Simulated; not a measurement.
Reaction (cleavage of the Si–Si bond): `CS[SiH2][SiH2]N` + `N[SiH](O)Cl` → `N[SiH2]O[SiH](N)Cl` + `CS[SiH3]`

Isolated molecules relaxed with PBE0-D4/def2-TZVP; ΔE leaves out vibrations. CCSD(T)/CBS adds triple-zeta CCSD(T) − MP2 to the extrapolated MP2 energy (def2 sets, frozen cores). DFT in def2-TZVPP. B3LYP here is the variant with VWN-RPA as its local correlation; programs differ in this. One conformer a species, not always the lowest.

`CS[SiH2][SiH2]N`:

Cartesian coordinates in Å:
```
C 0.187 -1.766 -1.308
S 1.302 -1.555 0.110
Si 1.480 0.579 0.108
Si -0.660 1.472 0.453
N -1.366 0.417 1.607
H 0.008 -2.836 -1.412
H -0.767 -1.264 -1.142
H 0.646 -1.394 -2.224
H 2.091 1.053 -1.167
H 2.406 0.881 1.231
H -0.608 2.867 0.974
H -1.384 1.554 -0.855
H -1.033 -0.532 1.673
H -2.304 0.522 1.953
```

`N[SiH](O)Cl`:

Cartesian coordinates in Å:
```
N 0.143 -0.426 -1.120
Si 0.260 0.080 0.499
O -0.735 1.338 0.796
Cl -0.226 -1.590 1.597
H 0.264 -1.394 -1.366
H 0.365 0.194 -1.882
H 1.575 0.554 0.969
H -1.646 1.246 0.507
```

`N[SiH2]O[SiH](N)Cl`:

```xyz
13

N    -0.300    1.265    1.363
Si    0.522   -0.217    1.604
O     0.720   -1.041    0.194
Si   -0.022   -1.061   -1.247
N     0.188    0.432   -2.026
Cl   -2.015   -1.518   -0.879
H     0.166    2.148    1.479
H    -1.297    1.344    1.468
H    -0.249   -1.091    2.519
H     1.874    0.087    2.124
H     0.495   -2.147   -2.097
H    -0.057    0.530   -2.999
H    -0.024    1.269   -1.503
```

`CS[SiH3]`:

Z-matrix (Å, degrees):
```
C
S 1 1.816
H 1 1.090 2 106.8
H 1 1.090 2 111.1 3 118.6
H 1 1.090 2 111.1 3 -118.6
Si 2 2.124 1 99.1 3 -180.0
H 6 1.483 2 106.4 1 179.9
H 6 1.488 2 111.1 1 60.0
H 6 1.488 2 111.1 1 -60.2
```

```
             level  ΔE (kcal/mol)  difference from CCSD(T)/CBS
         r2SCAN-D4          -29.4                          1.2
           PBE0-D4          -26.6                          4.0
          B3LYP-D4          -30.7                         -0.1
           ωB97X-V          -30.2                          0.4
           ωB97M-V          -31.4                         -0.8
            B2PLYP          -31.8                         -1.2
               PBE          -24.6                          6.0
            r2SCAN          -29.4                          1.2
              PBE0          -26.6                          4.0
SCS-MP2/def2-TZVPP          -33.4                         -2.8
CCSD(T)/def2-TZVPP          -31.1                         -0.5
    MP2/def2-QZVPP          -32.1                         -1.5
SCS-MP2/def2-QZVPP          -33.3                         -2.7
      HF/CBS(def2)          -38.1                         -7.5
     MP2/CBS(def2)          -31.7                         -1.1
    CCSD/CBS(def2)          -31.4                         -0.8
       CCSD(T)/CBS          -30.6                            0
```

Largest T1 diagnostic among the species: 0.011.

In def2-TZVPP, CCSD(T) changes the Hartree–Fock value by +6.3 kcal/mol (the triples alone add +0.9 kcal/mol) and MP2 changes it by +5.2 kcal/mol. From PBE to PBE0 (25 % exact exchange), in def2-TZVPP and without D4, ΔE moves by −2.1 kcal/mol.

CCSD(T)/CBS has its own doubt, a few kJ/mol and more with outer-core shells, so smaller differences from it don't rank the levels.

Wall times of runs on species here (8 to 14 atoms): PBE0-D4/def2-TZVPP single point (4 runs), 1.2 to 4.1 s each on 2 to 4 threads, plus one NVIDIA H100 GPU for 2 of the runs; B3LYP-D4/def2-TZVPP single point (4 runs), 1.9 to 8 s each on 2 to 4 threads, plus one NVIDIA H100 GPU for 2 of the runs; wB97M-V/def2-TZVPP single point (4 runs), 4.9 to 16 s each on 2 to 4 threads, plus one NVIDIA H100 GPU for 2 of the runs; B97M-V/def2-TZVPP single point (2 runs), 4.4 to 12 s each on 2 to 4 threads; CCSD(T)/def2-TZVPP single point (4 runs), 9 to 99 s each on 2 to 4 threads, plus one NVIDIA H100 GPU for 2 of the runs; PBE0-D4/def2-TZVP vibrational analysis (2 runs), 39 s to 2.2 min each on 2 to 4 threads. They ran on AMD EPYC 7R13 or Arm Neoverse V2 (where recorded). Some hosts and some GPUs were shared, and the program was a development build.
